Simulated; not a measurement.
The astatine ion At41+, configuration [Kr] 4d8 (the NIST ground configuration). Method: Dirac Kohn-Sham, PBE, spin-unpolarised, spherical densities, point nucleus; open shells are shared between the two j in proportion to 2j + 1; computed with a radial shooting solver on a logarithmic mesh with Libxc functionals. Some entries of the table are withheld. Estimate them.

orbital,occ.,eigenvalue (hartree),<1/r> (bohr^-1),<r> (bohr)
1s1/2,2,-3585.600,107.4,0.01528
2s1/2,2,-704.0543,26.72,0.06356
2p1/2,2,(1),26.64,0.05196
2p3/2,4,(2),20.80,0.06126
3s1/2,2,-221.2454,9.857,0.1641
3p1/2,2,-210.3023,9.753,0.1548
3p3/2,4,-188.3908,8.231,0.1711
3d3/2,4,-170.8568,8.112,0.1482
3d5/2,6,-166.2438,7.783,0.1531
4s1/2,2,-95.61505,4.553,0.3384
4p1/2,2,(3),4.467,0.3350
4p3/2,4,(4),3.951,0.3607
4d3/2,3.2,-76.49808,3.822,0.3500
4d5/2,4.8,-75.12120,3.711,0.3572

Answer. 
(1) 2p1/2 eigenvalue (hartree): -679.4547
(2) 2p3/2 eigenvalue (hartree): -583.9019
(3) 4p1/2 eigenvalue (hartree): -90.79948
(4) 4p3/2 eigenvalue (hartree): -84.11456

Timing: the run behind this took 0.15 s (wall time) on one thread (processor not recorded).
